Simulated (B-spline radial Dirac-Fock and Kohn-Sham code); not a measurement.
# 3d5/2 emission of Lv

System: atomic livermorium, configuration [Rn] 5f14 6d10 7s2 7p4 (predicted ground configuration).

Calculated with a B-spline atomic structure program, using independent-particle radiative and Coulomb Auger rates from relativistic LDA hole-state orbitals, with Dirac-Fock energies.

| line | multipole | energy (eV) | width (meV) | share (%) |
| --- | --- | --- | --- | --- |
| Mζ1 (M5-N3) | E1 | 4502.9 | 16.8 | 2.36 |
| M5-N5 | E2 | 5061.4 | 0.186 | 0.0260 |
| Mα2 (M5-N6) | E1 | 5604.1 | 28.4 | 3.97 |
| Mα1 (M5-N7) | E1 | 5646.2 | 558 | 78.0 |
| M5-O3 | E1 | 6252.9 | 4.60 | 0.644 |
| M5-O6 | E1 | 6692.8 | 5.07 | 0.709 |
| M5-O7 | E1 | 6701.2 | 101 | 14.1 |
| M5-P3 | E1 | – | 1.00 | 0.140 |

The listed lines hold 100.0 % of the radiative rate. A dash stands for an energy that rests on an unreliable hole state. The radiative width is 0.715 eV in the length form and 0.717 eV in the velocity form; the two differ because the transition energies are not eigenvalue differences of the potential that gave the orbitals.
